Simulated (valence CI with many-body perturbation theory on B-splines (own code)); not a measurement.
Rg38+: E2, M1 decay

Level of theory: valence CI with perturbative core correlation (CI+MBPT): five valence electrons over a frozen Dirac-Fock core [Xe] 4f14, a basis of 7 s, 7 p, 8 d, 6 f, 4 g, 1 h functions for each j, with the one-electron correlation potential Σ1, the two-electron term Σ2, the three-electron term Σ3, Breit, model QED; selected CI, second order for the rest, scaled by the run's own slope (own B-spline code, finite nucleus).

No measured spectrum was set against this ion. As an estimate, large intervals hold to a few tenths of a per cent, small ones and those within an open d or f shell to about a per cent. Excitations out of the core, of the other parity, are not computed and may begin above about 128 eV (a cautious bound); beyond it only levels of the ground parity were kept, without lifetimes. The start configuration was taken from a lighter ion of the sequence.

Lines 1 to 50 of 120 in falling wavelength, among levels below 128.17 eV, chosen from the decays that carry over 1 % of a level's rate. Wavelengths and rates use the calculated energies. Electric multipoles are in the length gauge, E1 and E2 with the static RPA response of the core. S is in atomic units (e²a₀⁴ for E2 and M2, e²a₀⁶ for E3), for M1 in squared Bohr magnetons. Weak lines are less certain than strong ones. Lines between different terms over intervals too small for the method are left out, as are lines whose strength nearly cancels. The highest levels of a list are the least certain.

Levels are named by their leading jj configuration (3d3/2^4 stands for four electrons in 3d with j = 3/2), which in mixed levels can hold well under half, so a name can repeat and another be missing. Letters in brackets count levels of one name in rising energy.

```tsv
λ vac (Å)	Upper	Lower	Type	A (s⁻¹)	S (a.u.)
13200	(5d3/2^3 5d5/2^2) J=11/2	(5d3/2^3 5d5/2^2) J=7/2 [a]	E2	5.14e-07	2.21e-03
8775	(5d3/2^3 5d5/2^2) J=9/2	(5d3/2^3 5d5/2^2) J=11/2	M1	1.03e+01	2.57e+00
5271	(5d3/2^3 5d5/2^2) J=9/2	(5d3/2^3 5d5/2^2) J=7/2 [a]	M1	5.58e+01	3.03e+00
2916	(5d3/2^3 5d5/2^2) J=1/2	(5d3/2^3 5d5/2^2) J=3/2 [a]	M1	6.96e+02	1.28e+00
2617	(5d3/2^3 5d5/2^2) J=7/2 [b]	(5d3/2^3 5d5/2^2) J=7/2 [a]	M1	9.05e+01	4.81e-01
1749	(5d3/2^3 5d5/2^2) J=5/2 [b]	(5d3/2^3 5d5/2^2) J=5/2 [a]	M1	1.05e+03	1.25e+00
1246	(5d3/2^3 5d5/2^2) J=3/2 [b]	(5d3/2^3 5d5/2^2) J=3/2 [a]	M1	7.77e+02	2.23e-01
879.7	(5d3/2^3 5d5/2^2) J=3/2 [b]	(5d3/2^3 5d5/2^2) J=5/2 [a]	M1	5.56e+02	5.61e-02
517.7	(5d3/2 5d5/2^4) J=3/2 [a]	(5d3/2^2 5d5/2^3) J=5/2 [d]	M1	1.36e+04	2.79e-01
459.2	(5d3/2^2 5d5/2^3) J=1/2 [a]	(5d3/2^3 5d5/2^2) J=3/2 [b]	M1	5.40e+04	3.88e-01
446.1	(5d3/2^2 5d5/2^3) J=3/2 [a]	(5d3/2^3 5d5/2^2) J=3/2 [b]	M1	2.75e+04	3.61e-01
442.8	(5d3/2^2 5d5/2^3) J=5/2 [b]	(5d3/2^3 5d5/2^2) J=3/2 [b]	M1	2.74e+04	5.29e-01
414.3	(5d3/2 5d5/2^4) J=11/2	(5d3/2^2 5d5/2^3) J=9/2 [c]	M1	1.05e+04	3.32e-01
400.3	(5d3/2^2 5d5/2^3) J=5/2 [c]	(5d3/2^3 5d5/2^2) J=3/2 [b]	M1	1.49e+05	2.13e+00
391.6	(5d3/2^2 5d5/2^3) J=9/2 [a]	(5d3/2^3 5d5/2^2) J=7/2 [b]	M1	5.79e+04	1.29e+00
388.1	(5d3/2^2 5d5/2^3) J=7/2 [a]	(5d3/2^3 5d5/2^2) J=5/2 [b]	M1	9.99e+04	1.73e+00
387.9	(5d3/2^2 5d5/2^3) J=5/2 [a]	(5d3/2^3 5d5/2^2) J=3/2 [a]	M1	3.02e+04	3.92e-01
381.8	(5d3/2^2 5d5/2^3) J=5/2 [a]	(5d3/2^3 5d5/2^2) J=7/2 [a]	M1	6.43e+04	7.96e-01
379.7	(5d3/2 5d5/2^4) J=3/2 [a]	(5d3/2^2 5d5/2^3) J=1/2 [b]	M1	3.05e+04	2.47e-01
379.2	(5d3/2^2 5d5/2^3) J=1/2 [a]	(5d3/2^3 5d5/2^2) J=1/2	M1	1.94e+05	7.86e-01
377.2	(5d3/2^3 5d5/2^2) J=5/2 [a]	(5d3/2^4 5d5/2) J=5/2	M1	5.59e+05	6.67e+00
376.2	(5d3/2^2 5d5/2^3) J=1/2 [b]	(5d3/2^3 5d5/2^2) J=3/2 [b]	M1	2.11e+04	8.32e-02
375.1	(5d3/2^2 5d5/2^3) J=7/2 [a]	(5d3/2^3 5d5/2^2) J=9/2	M1	1.38e+05	2.16e+00
370.2	(5d3/2^2 5d5/2^3) J=3/2 [a]	(5d3/2^3 5d5/2^2) J=1/2	M1	5.30e+04	3.98e-01
368.3	(5d3/2^2 5d5/2^3) J=11/2	(5d3/2^3 5d5/2^2) J=9/2	M1	6.09e+04	1.35e+00
367.6	(5d3/2^2 5d5/2^3) J=5/2 [b]	(5d3/2^3 5d5/2^2) J=7/2 [b]	M1	6.28e+04	6.94e-01
365.0	(5d3/2 5d5/2^4) J=7/2 [a]	(5d3/2^2 5d5/2^3) J=5/2 [c]	M1	1.07e+05	1.54e+00
364.2	(5d3/2^2 5d5/2^3) J=9/2 [a]	(5d3/2^3 5d5/2^2) J=9/2	M1	5.59e+03	1.00e-01
363.8	(5d3/2 5d5/2^4) J=5/2 [a]	(5d3/2^2 5d5/2^3) J=3/2 [a]	M1	1.21e+05	1.30e+00
362.1	(5d3/2 5d5/2^4) J=9/2	(5d3/2^2 5d5/2^3) J=7/2 [c]	M1	8.07e+04	1.42e+00
358.0	(5d3/2 5d5/2^4) J=3/2 [a]	(5d3/2^2 5d5/2^3) J=5/2 [c]	M1	1.12e+05	7.61e-01
356.3	(5d3/2^2 5d5/2^3) J=3/2 [a]	(5d3/2^3 5d5/2^2) J=5/2 [b]	M1	1.73e+05	1.16e+00
355.6	(5d3/2 5d5/2^4) J=7/2 [a]	(5d3/2^2 5d5/2^3) J=9/2 [b]	M1	9.27e+04	1.24e+00
354.2	(5d3/2^2 5d5/2^3) J=5/2 [b]	(5d3/2^3 5d5/2^2) J=5/2 [b]	M1	2.02e+05	2.00e+00
353.5	(5d3/2^2 5d5/2^3) J=11/2	(5d3/2^3 5d5/2^2) J=11/2	M1	3.55e+05	6.97e+00
350.2	(5d3/2^2 5d5/2^3) J=7/2 [a]	(5d3/2^3 5d5/2^2) J=7/2 [a]	M1	2.24e+05	2.86e+00
349.7	(5d3/2^2 5d5/2^3) J=9/2 [a]	(5d3/2^3 5d5/2^2) J=11/2	M1	1.37e+05	2.17e+00
348.7	(5d3/2 5d5/2^4) J=5/2 [b]	(5d3/2^2 5d5/2^3) J=7/2 [c]	M1	5.71e+04	5.38e-01
346.3	(5d3/2^2 5d5/2^3) J=9/2 [b]	(5d3/2^3 5d5/2^2) J=7/2 [b]	M1	5.90e+04	9.08e-01
346.0	(5d3/2 5d5/2^4) J=11/2	(5d3/2^2 5d5/2^3) J=9/2 [b]	M1	8.07e+04	1.49e+00
343.4	(5d3/2^2 5d5/2^3) J=5/2 [a]	(5d3/2^3 5d5/2^2) J=5/2 [a]	M1	9.65e+05	8.69e+00
341.0	(5d3/2^2 5d5/2^3) J=7/2 [b]	(5d3/2^3 5d5/2^2) J=7/2 [b]	M1	6.89e+04	8.10e-01
340.6	(5d3/2^2 5d5/2^3) J=9/2 [a]	(5d3/2^3 5d5/2^2) J=7/2 [a]	M1	2.14e+05	3.14e+00
339.7	(5d3/2^3 5d5/2^2) J=7/2 [a]	(5d3/2^4 5d5/2) J=5/2	M1	2.55e+05	2.96e+00
337.8	(5d3/2^2 5d5/2^3) J=5/2 [c]	(5d3/2^3 5d5/2^2) J=7/2 [b]	M1	2.01e+05	1.73e+00
337.6	(5d3/2^2 5d5/2^3) J=3/2 [b]	(5d3/2^3 5d5/2^2) J=1/2	M1	3.35e+04	1.91e-01
335.7	(5d3/2 5d5/2^4) J=5/2 [a]	(5d3/2^2 5d5/2^3) J=7/2 [a]	M1	2.50e+05	2.10e+00
335.6	(5d3/2 5d5/2^4) J=7/2 [a]	(5d3/2^2 5d5/2^3) J=5/2 [b]	M1	1.70e+05	1.90e+00
335.6	(5d3/2^2 5d5/2^3) J=1/2 [a]	(5d3/2^3 5d5/2^2) J=3/2 [a]	M1	5.28e+05	1.48e+00
335.4	(5d3/2 5d5/2^4) J=9/2	(5d3/2^2 5d5/2^3) J=7/2 [b]	M1	9.99e+04	1.40e+00
```

Time and hardware: the run behind this took 9.1 min on one thread of Intel Xeon at 2.3 GHz. The host was shared with other jobs.
